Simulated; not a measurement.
All-electron atom: Fl I in [Rn] 5f14 6d10 7s2 7p2 (a chosen configuration; the ground configuration is not known). Method: Dirac Kohn-Sham, PBE, spin-unpolarised, spherical densities, finite nucleus; open shells are shared between the two j in proportion to 2j + 1; Fermi nuclear charge, rms radius 6.1 fm (estimated from 0.836 A^(1/3) + 0.57 fm); computed with a radial shooting solver on a logarithmic mesh with Libxc functionals.

Normalised radial functions P(r) = r R(r) (large component), r in bohr:

| r | 7p3/2 |
|---|---|
| 0.002269 | 0.0035 |
| 0.00315 | 0.0060 |
| 0.004373 | 0.0101 |
| 0.006071 | 0.0165 |
| 0.008428 | 0.0259 |
| 0.0117 | 0.0382 |
| 0.01637 | 0.0514 |
| 0.02273 | 0.0585 |
| 0.03155 | 0.0490 |
| 0.0438 | 0.0128 |
| 0.0608 | -0.0435 |
| 0.0844 | -0.0783 |
| 0.1172 | -0.0349 |
| 0.1626 | 0.0704 |
| 0.2258 | 0.0966 |
| 0.3134 | -0.0419 |
| 0.4351 | -0.1495 |
| 0.604 | -0.0024 |
| 0.8384 | 0.2141 |
| 1.164 | 0.1626 |
| 1.616 | -0.1465 |
| 2.243 | -0.4429 |
| 3.114 | -0.5466 |
| 4.322 | -0.4622 |
| 6 | -0.2864 |
| 8.329 | -0.1253 |
| 11.56 | -0.0344 |

7p3/2: eigenvalue -2.522 eV, 5 radial nodes at r = 0.0474, 0.131, 0.290, 0.606, 1.41 bohr, <r> = 4.01 bohr, 90 % of the charge inside 6.20 bohr.

The calculation behind this took 0.19 s (wall time) on one thread (processor not recorded).
